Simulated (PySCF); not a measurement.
SMILES CO[BH][BiH2], CH6BBiO: shieldings with and without spin–orbit coupling

Bonds (- single, = double, # triple, : aromatic): C1-O2 1.405 Å, O2-B3 1.334 Å, B3-Bi4 2.374 Å. C1 carries H5, H6, H7; B3 carries H8; Bi4 carries H9, H10.

Level of theory for the GIAO shieldings: PBE0/pcJ-1 (dyall-v2z on Bi), gas phase, finite nuclei, structure from PBE0-D3(BJ)/def2-SVP (PySCF integrals, density fitting).

Equivalent atoms are averaged.

Isotropic shieldings, without relativity:
```
   atoms  σ (ppm)
     Bi4     7060
      O2     80.6
      C1    120.4
      B3     32.5
H5/H6/H7    27.24
      H8    24.27
  H9/H10    28.41
```

(1) How do these values change with scalar relativity and with spin–orbit coupling?

(2) How much does spin–orbit coupling lower the total energy, and what happens to the HOMO–LUMO gap?

Answers

(1) 
```
   atoms  place against the nearest atom past Zn  scalar change  spin change  σ, full (ppm)
     Bi4                                  itself            -57        +5527          12530
      O2                            2 bonds away           +4.1         +4.0           88.7
      C1                            3 bonds away           +0.8         -6.6          114.6
      B3                                  bonded           -1.0         -0.3           31.2
H5/H6/H7                            4 bonds away          -0.03        +0.14          27.35
      H8                            2 bonds away          -0.13        -3.30          20.84
  H9/H10                                  bonded          -0.55        +2.39          30.25
```

Scalar change: spin-free X2C less non-relativistic. Spin change: spin–orbit X2C less spin-free X2C; at a heavy nucleus it also holds the spin-dependent field terms, which shield all compounds of the element alike (a few ppm at F already). Among H and C the largest spin change is at C1 (3 bonds away): deshielded by 6.6 ppm, so its chemical shift rises against a spin-free estimate.

(2) With screened-nuclear spin–orbit coupling the energy falls by 735.8 eV, nearly all of it in the cores of the heavy atoms; the gap goes from 6.01 to 5.89 eV.

Timing: 3 timed runs behind this (PBE0/pcJ-1 Bi:dyall-v2z NMR shielding; inputs of 10 atoms) needed 96 s to 5.9 min of wall time each, on one thread of Arm Neoverse V2. The hosts were shared with other jobs, which can slow a run.
